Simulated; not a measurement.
Reactions of `BC([SiH3])B[SiH3]`.

Computed with an electronic-structure code on PBE0-D4/def2-TZVP structures; ΔE is electronic, products minus reactants. CCSD(T)/CBS is the MP2 limit (def2-TZVPP, def2-QZVPP) plus CCSD(T) − MP2 in def2-TZVPP, frozen cores. This one scheme is used for every species, atoms too. Open shells (•) are unrestricted, without spin–orbit coupling. Spin–orbit coupling would lower the free atoms: a little for B, C, Si. Bonds to Br, Ga, Se are less sure, by a few kJ/mol each and by 10 to 20 or more in all where they break to atoms, as the def2 sets lack core-valence functions. Scalar relativity is left out up to krypton. Each species was taken in one conformer, which may not be the lowest.

**Question.** Order these by ΔE at CCSD(T)/CBS, lowest first. (An estimate is asked.)
A. `BC([SiH3])B[SiH3]` → 2 B• + C• + 10 H• + 2 Si•
B. `BC([SiH3])B[SiH3]` + `N[SiH](O)F` → `O[SiH](F)N[SiH3]` + `BC(B)[SiH3]`
C. `BC([SiH3])B[SiH3]` + `[OH][GaH][Br]` → `[SiH3][O][GaH][Br]` + `BC(B)[SiH3]`
D. `BC([SiH3])B[SiH3]` + `FC(F)[SiH3]` → `FC(F)[SiH2][SiH3]` + `BC(B)[SiH3]`
E. `BC([SiH3])B[SiH3]` + dimethylamine → `CN(C)B[SiH3]` + `BC[SiH3]`
F. `BC([SiH3])B[SiH3]` + `C[SiH](O)F` → `C[SiH](F)B[SiH3]` + `BC(O)[SiH3]`
G. `BC([SiH3])B[SiH3]` + `C[SeH]` → `C[Se]B[SiH3]` + `BC[SiH3]`
H. `BC([SiH3])B[SiH3]` → `B[SiH](B)[SiH2]C`

**Answer.** E (-1.31 eV), C (-1.18 eV), G (-0.79 eV), B (-0.70 eV), D (-0.20 eV), H (+0.60 eV), F (+3.02 eV), A (+51.39 eV).

Largest T1 diagnostic: 0.015, for `B[SiH](B)[SiH2]C`.

Wall times of runs on species here (5 to 15 atoms): PBE0-D4/def2-TZVPP single point (17 runs), 1.5 to 5 s each on 2 to 4 threads; CCSD(T)/def2-TZVPP single point (17 runs), 3.2 s to 20 min each on 2 to 4 threads, plus one NVIDIA H100 GPU for one of the runs. They ran on various AMD EPYC, Arm Neoverse and Intel Xeon processors (where recorded). Some hosts and some GPUs were shared with other jobs. The program was a development build.
